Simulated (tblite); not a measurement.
Compound: C5H13Cl2NSi.
Structure used (GFN2-xTB), in Å, numbered top down from 1:
```xyz
22
C5H13Cl2NSi angstrom
C     -1.679   -0.076   -1.657
N     -1.085   -0.059   -0.336
C     -1.978    0.554    0.625
C     -0.612   -1.365    0.123
C      0.661   -1.046    0.891
Si     1.130    0.589    0.034
C      2.992    0.878    0.528
Cl     3.540    2.399   -0.195
Cl     3.992   -0.452   -0.083
H     -1.925    0.944   -1.949
H     -2.591   -0.684   -1.696
H     -0.959   -0.473   -2.369
H     -2.941    0.031    0.682
H     -1.513    0.543    1.607
H     -2.158    1.590    0.340
H     -0.370   -1.971   -0.750
H     -1.371   -1.897    0.708
H      1.401   -1.836    0.803
H      0.464   -0.911    1.952
H      1.252    0.490   -1.417
H      0.531    1.816    0.562
H      3.207    0.957    1.593
```

Computed with GFN2-xTB (tblite): harmonic, unscaled wavenumbers at the GFN2-xTB geometry, gas phase. Against measured fundamentals such values can be off by several per cent, at times by over 20. Modes of hydrogen on silicon can be 10 to 20 % off. One conformer, not necessarily the lowest.

Harmonic wavenumbers (cm⁻¹): 36.3, 63.7, 68.1, 105.9, 141.8, 162.5, 188.3, 216.9, 222.2, 249.1, 290.3, 357.5, 412.7, 416.0, 445.3, 507.9, 585.8, 663.9, 677.4, 718.8, 760.2, 774.4, 795.2, 832.3, 882.3, 938.3, 1032.5, 1038.3, 1070.2, 1075.8, 1107.3, 1116.7, 1156.7, 1177.4, 1196.9, 1239.1, 1272.1, 1281.9, 1333.8, 1409.3, 1422.6, 1473.9, 1482.1, 1485.8, 1489.8, 1491.0, 1502.2, 2263.3, 2305.3, 2906.2, 2907.7, 2913.5, 2957.3, 2992.5, 3004.6, 3018.7, 3022.6, 3032.3, 3033.6, 3047.7.

A = 1714, B = 490.7, C = 430.5 MHz; mass 185.019 u (most abundant isotopes); point group C1, symmetry number 1.

Task: Zero-point energy?

Result: Half the sum of the wavenumbers: 37887 cm⁻¹ = 108.32 kcal/mol.

Task: Entropy at 273.15 K, 1 bar (ideal gas, RRHO, classical rotation)?

Result: Translation 41.14, rotation 30.90, vibration 36.53: S = 108.6 cal/(mol K).

Task: And Cp and H(273.15 K) − H(0)?

Result: Cp = 43.76 cal/(mol K), of which vibrations give 35.81 (their classical limit is 60 R = 119.2); H(273.15 K) − H(0) = 7.35 kcal/mol without the zero-point energy, 5.18 from vibrations.

Task: Blend soft modes into free rotors: weight 1/[1 + (100 cm⁻¹/ν̃)⁴] for the oscillator and the rest for a rotor with moment μB/(μ + B), μ = h/(8π²ν), B = 10⁻⁴⁴ kg m². What vibrational entropy results?

Result: 33.30 cal/(mol K) in place of 36.53, which changes −T·S at 273.15 K by +0.88 kcal/mol.

Task: What must be added to the electronic energy to get the Gibbs energy at 273.15 K and 1 bar?

Result: ZPE + [H(273.15 K) − H(0)] − T·S = 108.32 + 7.35 − 29.66 = 86.01 kcal/mol.

Hindered rotation and anharmonicity are outside this model. Other conformers, if any are populated, would add a mixing term that is left out. The structure is chiral; the term R ln 2 for an equal mix with its mirror image is left out.

On one thread of an Arm Neoverse N1, shared host with 64 logical CPUs at a one-minute load of 61, this took 2.3 s of wall time. This covers the Hessian and the dipole derivatives.
